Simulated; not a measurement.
Reaction (redistribution): `[CH3][GeH]([CH3])[Cl]` + `BC(=C)[SiH2][SiH3]` → `[CH3][GeH]([SiH3])[Cl]` + `BC(=C)[SiH2]C`

Computed with an electronic-structure code on PBE0-D4/def2-TZVP structures; ΔE is electronic, products minus reactants. CCSD(T)/CBS is the MP2 limit (def2-TZVPP, def2-QZVPP) plus CCSD(T) − MP2 in def2-TZVPP, frozen cores. Functionals use def2-TZVPP. B3LYP here is the variant with VWN-RPA as its local correlation; programs differ in this. For Ge outer-core shells are correlated without core-valence functions, which leaves a few kJ/mol of doubt a bond. Scalar relativity is left out up to krypton. One conformer a species, not always the lowest.

`[CH3][GeH]([CH3])[Cl]`:

Cartesian coordinates in Å:
```
C -0.279 1.395 -0.870
Ge -0.196 -0.498 -0.441
C 0.295 -0.846 1.406
Cl 1.375 -1.351 -1.677
H 0.676 1.868 -0.637
H -1.066 1.877 -0.287
H -0.490 1.531 -1.931
H -1.484 -1.239 -0.846
H 1.246 -0.364 1.633
H -0.471 -0.454 2.077
H 0.395 -1.919 1.572
```

`BC(=C)[SiH2][SiH3]`:

```xyz
14

B     0.580    1.318   -1.449
C    -0.292    0.112   -1.042
C    -0.503   -0.845   -1.962
Si   -0.985   -0.045    0.689
Si    0.753   -0.348    2.229
H     0.971    1.400   -2.579
H     0.880    2.174   -0.665
H    -0.084   -0.761   -2.963
H    -1.090   -1.742   -1.765
H    -1.923   -1.202    0.761
H    -1.735    1.192    1.048
H     1.459   -1.629    1.954
H     1.739    0.762    2.121
H     0.231   -0.385    3.623
```

`[CH3][GeH]([SiH3])[Cl]`:

```xyz
11

C    -0.009   -0.349   -1.788
Ge   -0.633   -0.485    0.052
Si    0.735    0.633    1.652
Cl   -2.561    0.523    0.127
H     0.119    0.698   -2.060
H    -0.739   -0.805   -2.456
H     0.947   -0.866   -1.896
H    -0.927   -1.950    0.428
H     0.881    2.056    1.252
H     2.080   -0.002    1.695
H     0.107    0.549    2.995
```

`BC(=C)[SiH2]C`:

Cartesian coordinates in Å:
```
B 1.239 0.940 -1.208
C -0.070 0.862 -0.397
C -1.113 1.590 -0.834
Si -0.220 -0.212 1.128
C 0.097 -2.009 0.714
H 2.214 0.313 -0.901
H 1.287 1.646 -2.176
H -2.081 1.601 -0.333
H -1.032 2.212 -1.724
H -1.586 -0.045 1.705
H 0.771 0.242 2.144
H 0.045 -2.631 1.610
H -0.641 -2.378 -0.002
H 1.090 -2.131 0.274
```

(1) Is it downhill or uphill in electronic energy at CCSD(T)/CBS, and by how much? (An estimate is asked.)

(2) What do these levels give: B3LYP-D4, ωB97X-V, PBE0, B3LYP, SCS-MP2/def2-TZVPP, SCS-MP2/def2-QZVPP? (Estimate.)

Largest T1 diagnostic among the species: 0.013.

Results:

(1) Computed: Downhill: ΔE = -4.1 kcal/mol.

(2) Computed: B3LYP-D4 -4.8, ωB97X-V -4.0, PBE0 -4.0, B3LYP -4.9, SCS-MP2/def2-TZVPP -4.0, SCS-MP2/def2-QZVPP -4.3 kcal/mol.

In def2-TZVPP, CCSD(T) changes the Hartree–Fock value by +1.2 kcal/mol (the triples alone add +0.2 kcal/mol) and MP2 changes it by +0.8 kcal/mol.

Wall times of runs on species here (11 to 14 atoms): PBE0-D4/def2-TZVPP single point (4 runs), 3.1 to 5.5 s each; B3LYP-D4/def2-TZVPP single point (4 runs), 4.7 to 9 s each; wB97X-V/def2-TZVPP single point (4 runs), 7.5 to 15 s each; MP2/def2-QZVPP single point (4 runs), 23 to 57 s each; PBE0-D4/def2-TZVP vibrational analysis (3 runs), 2.3 to 5.9 min each; CCSD(T)/def2-TZVPP single point (4 runs), 2.7 to 17 min each. They ran on 4 threads of Arm Neoverse V1 or Arm Neoverse V2 (where recorded). Some hosts were shared, so the times are rough. The program was a development build.
